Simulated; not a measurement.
Cf LXXXIX, 10 electrons, occupied as [Ne].

Calculated with a radial shooting solver on a logarithmic mesh with Libxc functionals: Dirac Kohn-Sham, PBE, spin-unpolarised, spherical densities, point nucleus.

Energy parts (eV):
total: -575398.13
kinetic: 790179.65
electron-nucleus: -1392418.64
Hartree: 32470.98
exchange-correlation: -5630.13

Orbitals (lengths in bohr, moments of r in powers of bohr; r(max) is where P^2 peaks):
orbital  occ.  eigenvalue (eV)      <r^2>      <r>    r(max)
1s1/2       2        -145178.1  0.0002165  0.01235  0.007177
2s1/2       2        -35048.94   0.003076  0.05038   0.04357
2p1/2       2        -34314.17   0.002081  0.04037   0.03045
2p3/2       4        -28867.51   0.003167  0.05105   0.04001
3s1/2       0        -14428.03    0.01753   0.1233    0.1182
3p1/2       0        -14182.32    0.01533   0.1142    0.1083
3p3/2       0        -12645.29    0.01963   0.1300    0.1246

The highest occupied level is 2p3/2 at -28868 eV. Summed over all electrons, <r^2> = 0.02342 bohr^2, which gives a Langevin (diamagnetic) susceptibility term of -0.0185 x 10^-6 cm^3/mol. For comparison, the ionisation energy in NIST's Atomic Spectra Database is 29000 eV (theoretical). In exact Kohn-Sham theory the highest level is minus the ionisation energy, but local and semilocal functionals leave it too shallow, through self-interaction and a potential that decays too fast; potentials with the right tail come closer. The density falls to 0.001 e/bohr^3 at r = 0.24 bohr.

The run behind this took 0.07 s of wall time on one thread (processor not recorded).
